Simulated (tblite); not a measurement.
A tight-binding relaxation on `C#CB(CC)N1CC=CC1`.

Computed with GFN2-xTB geometry optimisation, gas phase (tblite 0.8.0). Start geometry: from a force field or distance geometry. A driver script takes a list of jobs; this job's settings line and coordinates (Å) are shown.

Command:
```bash
OMP_NUM_THREADS=1 python probes_run.py task.json out
```

Input:
```
{"job": {"kind": "relax", "xc": "GFN2-xTB", "basis": "xTB"}, "charge": 0, "multiplicity": 1}
C      2.253200     2.538000     0.690300
C      1.489400     1.590900     0.605600
B      0.553700     0.365200     0.501200
C      1.220700    -1.054300     0.538600
C      2.654300    -0.935100     0.068400
N     -0.895400     0.538100     0.077100
C     -1.156900     0.281900    -1.311200
C     -2.660500     0.294100    -1.301100
C     -3.065700    -0.075600    -0.068900
C     -1.831100    -0.324500     0.752700
H      2.887000     3.380200     0.742000
H      1.230900    -1.470800     1.575800
H      0.709800    -1.761500    -0.156100
H      3.258800    -0.684500     0.951200
H      2.745100    -0.096200    -0.671200
H      3.038400    -1.887600    -0.364000
H     -0.724900     1.009900    -2.005500
H     -0.850800    -0.743900    -1.637100
H     -3.293200     0.547900    -2.148400
H     -4.099700    -0.163900     0.277600
H     -1.538000    -1.363900     0.687400
H     -1.935400     0.034600     1.794000
```

Problem. What does the run print?

Solution. 
```
step      E/eV     max force
  0    -742.33204    2.455
  1    -742.51039    2.403
  2    -742.51281    3.397
  3    -742.59819    0.748
  4    -742.62505    0.595
  5    -742.65449    0.760
  6    -742.68309    0.280
  7    -742.69760    0.292
  8    -742.72210    0.379
  9    -742.73887    0.351
... (188 lines left out)
198    -744.02286    0.031
199    -744.02300    0.034
200    -744.02314    0.033
201    -744.02326    0.021
202    -744.02336    0.014
203    -744.02342    0.018
204    -744.02348    0.015
205    -744.02352    0.014
206    -744.02354    0.011
207    -744.02356    0.010
```

«max force» is the largest atomic force in eV/Å.

Problem. From which step on does the largest force stay under 0.1 eV/Å, and how much energy is left to gain from there?

Solution. From step 74 (0.074 eV/Å), 30.2 meV above the end.

Main results: energy lowered by 39.0 kcal/mol over 207 steps; largest atomic force 0.010 eV/Å at the end.

Problem. Where do the atoms end?

Solution. 1.198 Å rms from the input after alignment:
```
atom  x, y, z in Å
C1     2.1515    2.2293   -0.7780
C2     1.4793    1.2934   -0.4311
B3     0.6420    0.1049    0.0126
C4     1.3105   -1.1681    0.7079
C5     2.8228   -1.0736    0.9082
N6    -0.7274    0.1444   -0.2011
C7    -1.4415    1.2504   -0.8273
C8    -2.8759    0.8270   -0.7954
C9    -3.0002   -0.3667   -0.2442
C10   -1.6654   -0.9040    0.1671
H11    2.7418    3.0467   -1.0792
H12    0.8424   -1.3424    1.6824
H13    1.0937   -2.0625    0.1145
H14    3.0691   -0.2244    1.5415
H15    3.3258   -0.9347   -0.0460
H16    3.2147   -1.9766    1.3756
H17   -1.2799    2.1855   -0.2766
H18   -1.0906    1.4158   -1.8544
H19   -3.6585    1.4524   -1.1844
H20   -3.9053   -0.9246   -0.0874
H21   -1.4335   -1.8442   -0.3517
H22   -1.6259   -1.1086    1.2453
```

Problem. How long does this job take on an Arm Neoverse V1 with one thread, on a shared host?

Solution. About 1.8 s.
Labels such as C1 count atoms from 1, the log's own numbers from 0.
